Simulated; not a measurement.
Dispersion coefficients C6 (hartree bohr^6) between ground-configuration atoms and ions, from the Casimir-Polder integral (3/pi) of alpha_A(iw) alpha_B(iw). Calculated with a radial shooting solver on a logarithmic mesh with Libxc functionals: scalar-relativistic Kohn-Sham, LDA (Slater exchange, VWN5 correlation), spin-polarised, spherical densities, finite nucleus; open shells are filled with parallel spins first (spin-orbit coupling, left out, can overturn this in heavy ions); Fermi nuclear charge, rms radius of each element as measured or else 0.836 A^(1/3) + 0.57 fm. Response by self-consistent Sternheimer equations with the Hartree and adiabatic LDA kernel, the relativistic mass of each level held fixed and spin-orbit coupling left out. For heavy and open-shell atoms this level of theory can miss by tens of per cent.

C6,Ra,Ir,Yb3+,P3+,Hs+,Pr
Ra,4158,,,,,
Ir,1295,491.1,,,,
Yb3+,189.0,89.34,23.37,,,
P3+,212.3,86.89,16.94,15.84,,
Hs+,917.5,377.2,76.69,68.73,300.6,
Pr,3726,1151,165.8,187.9,811.7,3341

Static polarisabilities (bohr^3): Ra ([Rn] 7s2) 218.4, Ir ([Xe] 4f14 5d7 6s2) 45.32, Yb3+ ([Xe] 4f13) 4.671, P3+ ([Ne] 3s2) 6.412, Hs+ ([Rn] 5f14 6d5 7s2) 27.97, Pr ([Xe] 4f3 6s2) 198.0. The combination rule 2 Ca Cb / ((alpha_b/alpha_a) Ca + (alpha_a/alpha_b) Cb) gives 16.97 for P3+-Yb3+, against 16.94 from the integral.

Cost: 6 timed runs behind this needed 0.42 to 6.2 s of wall time each (median 2.1 s), on one thread (processor not recorded).
